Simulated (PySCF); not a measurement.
Give a PBE0-D3(BJ)/def2-SVP geometry of `C[C@]12[C@H]3[C@@H]4[C@@H]5[C@H]3[C@H]1[C@]5(C1CCC1)[C@@H]42`.

```
atom  x, y, z in Å
C1    -2.1544   -2.0894    0.9320
C2    -1.3944   -0.8949    0.4535
C3    -1.9645    0.5545    0.3175
C4    -0.6787    1.1238    0.9892
C5    -0.0102    1.2609   -0.4111
C6    -1.2939    0.6869   -1.0829
C7    -0.7241   -0.7568   -0.9505
C8     0.5653   -0.1865   -0.2772
C9     1.9590   -0.5936   -0.6133
C10    2.4177   -2.0320   -0.2811
C11    3.7843   -1.4582    0.1375
C12    3.1243   -0.0717    0.2582
C13   -0.1084   -0.3187    1.1279
H14   -3.0268   -2.2891    0.2881
H15   -2.5217   -1.9406    1.9608
H16   -1.5178   -2.9895    0.9269
H17   -2.9952    0.8465    0.5603
H18   -0.6611    1.8894    1.7758
H19    0.5611    2.1302   -0.7632
H20   -1.7769    1.0979   -1.9789
H21   -0.7381   -1.5282   -1.7329
H22    2.1548   -0.3717   -1.6778
H23    2.3901   -2.7819   -1.0859
H24    1.8632   -2.4298    0.5843
H25    4.5081   -1.4910   -0.6915
H26    4.2669   -1.8785    1.0327
H27    3.6837    0.8058   -0.0994
H28    2.7847    0.1273    1.2874
H29    0.3662   -0.7349    2.0278
```

Orientation and origin are arbitrary. Atoms count from 1 in this order. Of the pairs four or more bonds apart, C13···H28 is among the closest relative to their van der Waals radii: 2.93 Å, 101 % of the sum of Bondi's values. The 4-membered ring C3–C4–C5–C6 has internal angles of 89.9° to 90.1°; it is planar, 0.00 Å rms from its mean plane, widest ring torsion 0°. The 4-membered ring C2–C3–C4–C13 has internal angles of 89.8° to 90.1° (sum 360°, against 360° for a flat polygon); it is planar, 0.00 Å rms from its mean plane, widest ring torsion 0°. The 4-membered ring C9–C10–C11–C12 has internal angles of 88.2° to 88.6° (sum 354°, against 360° for a flat polygon); it is puckered, 0.12 Å rms from its mean plane, widest ring torsion 18°.

Bonds between heavy atoms (Å): C1–C2 1.495, C2–C3 1.563, C3–C4 1.558, C4–C5 1.558, C5–C6 1.558, C6–C7 1.558, C7–C8 1.562, C8–C9 1.490, C9–C10 1.546, C10–C11 1.540, C11–C12 1.540, C8–C13 1.564, C2–C7 1.562, C9–C12 1.546, C2–C13 1.562, C3–C6 1.558, C4–C13 1.557, C5–C8 1.563.

Method used: PBE0-D3(BJ)/def2-SVP geometry optimisation, gas phase in PySCF 2.14.0.

Point group: C1 (no symmetry element, even within 0.4 Å). PBE0-D3(BJ)/def2-SVP frequencies: not computed here. One conformer, not necessarily the lowest (C7–C8–C9–C10 -67°, C1–C2–C3–C4 135°, C2–C3–C4–C5 90°, C3–C4–C5–C6 0°, C4–C5–C6–C7 -90°).

Time: 4.6 min wall, 11 min CPU; peak memory 2.0 GiB. Hardware: 2 threads of an Intel Xeon 6975P-C (shared host). These figures are those of the optimisation.
